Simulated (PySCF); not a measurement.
Constitutional and geometric isomers with formula CH3B2N. Isolated molecules, 0 K electronic values unless said otherwise. One relaxed conformer stands for each flexible species; it need not be the lowest. Strings in code marks are SMILES. All members: neutral, multiplicity 1. Level: PBE-D3(BJ)/def2-TZVP // PBE0-D3(BJ)/def2-TZVP (PySCF). Delta-SCF ions had no search for a lower state.  The removal energy is E(N − 1 electrons) − E(N electrons) at the parent's geometry; ε(HOMO) is measured against the vacuum level.

```
species                               −ε(HOMO) (eV)  vertical ionisation energy (Delta-SCF) (eV)
------------------------------------  -------------  -------------------------------------------
`B=BN=C` (B–B–N–C torsion 35°)                 4.58                                         7.45
`B=NB=C` (B–N–B–C torsion 3°)                  4.93                                         8.08
`[H]/B=C/N=B` (B–C–N–B torsion 180°)           5.04                                         8.15
`[H]/B=C\B=N` (B–C–B–N torsion 0°)             5.81                                         8.96
`NB1B=C1` (H–N–B–C torsion 180°)               5.98                                     withheld
`BBC#N` (H–B–B–C torsion 91°)                  7.72                                        11.00
```

Task: Fit vertical ionisation energy (Delta-SCF) = a + b·x to the 5 complete rows by least squares, with x = −ε(HOMO) in eV. Give a, b and the rms residual, and predict the withheld value.

Result: Means of the 5 rows: x̄ = 5.616, ȳ = 8.728 eV. Σ(x − x̄)² = 6.3401 and Σ(x − x̄)(y − ȳ) = 6.9268, so b = 1.093 and a = ȳ − b·x̄ = 2.590 eV. The rms residual is 0.084 eV. At x = 5.98 the line gives 9.13 eV. The run for `NB1B=C1` (H–N–B–C torsion 180°) gave 9.20 eV, so the line is off by 0.07 eV, within twice the rms residual.

Codes: PySCF.
